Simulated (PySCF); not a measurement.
CH8OSi2. Atoms are numbered in the order given.

```xyz
12

Si     1.6540     0.9565    -0.5810
C      0.7486    -0.6981    -0.3002
O     -0.6581    -0.5179    -0.4274
Si    -1.7171    -0.3983     0.8564
H      3.1278     0.7556    -0.4408
H      1.3504     1.4697    -1.9460
H      1.1929     1.9507     0.4298
H      1.0765    -1.4327    -1.0572
H      1.0281    -1.1281     0.6826
H     -1.4357     0.8103     1.6892
H     -3.0780    -0.3060     0.2707
H     -1.6063    -1.6018     1.7368
```

The structure is a stationary point at B3LYP-D3(BJ)/def2-SVP. Other conformers were not sampled.

Level of theory: PySCF with PBE/def2-TZVP.

Atomic charges (e):

```tsv
atom	Mulliken	Löwdin	meta-Löwdin	IAO
Si1	0.13	0.24	0.42	0.55
C2	-0.15	-0.48	-0.22	-0.33
O3	-0.30	0.07	-0.58	-0.61
Si4	0.26	0.14	0.68	0.81
H5	-0.03	-0.03	-0.08	-0.11
H6	-0.02	-0.03	-0.07	-0.10
H7	-0.02	-0.03	-0.08	-0.10
H8	0.12	0.13	0.13	0.16
H9	0.10	0.12	0.11	0.13
H10	-0.04	-0.04	-0.11	-0.14
H11	-0.02	-0.04	-0.08	-0.11
H12	-0.04	-0.04	-0.11	-0.14
```

Computed Mayer and Wiberg (Löwdin basis) orders of the bonds:
| bond | Mayer | Wiberg |
|---|---|---|
| Si1–C2 | 1.00 | 1.19 |
| C2–O3 | 0.95 | 1.48 |
| O3–Si4 | 1.17 | 1.58 |
| Si1–H5 | 0.94 | 0.95 |
| Si1–H6 | 0.95 | 0.96 |
| Si1–H7 | 0.95 | 0.95 |
| C2–H8 | 0.93 | 0.88 |
| C2–H9 | 0.93 | 0.87 |
| Si4–H10 | 0.93 | 0.96 |
| Si4–H11 | 0.95 | 0.97 |
| Si4–H12 | 0.93 | 0.96 |
